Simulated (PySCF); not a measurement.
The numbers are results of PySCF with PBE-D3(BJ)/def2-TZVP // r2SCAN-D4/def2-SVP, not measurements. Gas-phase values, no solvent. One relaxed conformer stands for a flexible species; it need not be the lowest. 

Reference species (SMILES): `C[CH2][In]([Br])[CH2]C` (C–C–In–Br torsion 180°, Br–In–C–C torsion -4°) (neutral, multiplicity 1).

```yaml
HOMO–LUMO gap: 3.91 eV
S1 oscillator strength: 0.000
```

Changed species: `[Br][In]([Br])[Br]` (0 of 3 Br replaced by C2H5; the reference has 2 of 3 Br replaced by C2H5).

Give the shifts of the HOMO–LUMO gap and S1 oscillator strength.

the HOMO–LUMO gap drops by 0.43 eV, to 3.48 eV; the S1 oscillator strength is nearly the same.
